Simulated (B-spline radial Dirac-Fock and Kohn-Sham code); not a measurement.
Run log: At

ΔSCF core binding energies without Breit or QED terms, calculated with an atomic code on a B-spline grid. Keys: rel is the Hamiltonian (dirac, or spin-free x2c and nr, where L3 and M5 stand for the whole 2p and 3d shells), method is hf or an exchange,correlation pair (spin-unpolarised, also for the hole states), nuc the nuclear model, radius_factor scales its radius, rmax is the box in bohr, h the logarithmic mesh step, order the B-spline order, points the quadrature points per cell, c_factor scales the speed of light, and damp, ndamp, maxit and tol steer the iteration. The run stops when the commutator error falls below 10·tol·max(1, Z/10), or the numerical noise floor, and the energy has settled to about 1e-8 Ha; the virial ratio is −V/T.

Input (task.json):

```json
{"items": [{"Z": 85, "q": 0, "cfg": [[1, 0, 2], [2, 0, 2], [2, 1, 6], [3, 0, 2], [3, 1, 6], [3, 2, 10], [4, 0, 2], [4, 1, 6], [4, 2, 10], [4, 3, 14], [5, 0, 2], [5, 1, 6], [5, 2, 10], [6, 0, 2], [6, 1, 5]], "A": 210, "rrms": 5.5391, "do": "settings", "holes": ["K", "L3", "M5"],
  "settings": [{"rel": "dirac", "method": "hf", "nuc": "gauss", "radius_factor": 1.0, "rmax": 45.0, "h": 0.3, "order": 8, "points": 10, "c_factor": 1.0, "maxit": 60, "damp": 0.5, "ndamp": 3, "tol": 1e-08}]}]}
```

Command: `python xray2_run.py task.json out`

Ground-state iterations:

```
iter   energy (Ha)        error
   1   -22908.64817275  2.46e+00
   2   -22909.46096377  1.85e-01
   3   -22909.80238550  4.17e-02
   4   -22909.80661835  1.82e-02
   5   -22909.80719380  1.86e-03
   6   -22909.80724198  9.81e-04
   7   -22909.80725321  2.40e-04
   8   -22909.80725459  3.68e-05
   9   -22909.80725464  6.44e-06
  10   -22909.80725465  1.02e-06
  11   -22909.80725465  1.11e-07
```

The ground state converged in 11 iterations, with total energy -22909.80725 Ha, virial ratio 1.84856 and highest orbital energy -9.33 eV. ΔSCF binding energies: K (1s) 96286.0 eV, L3 (2p3/2) 14258.6 eV, M5 (3d5/2) 2793.4 eV.
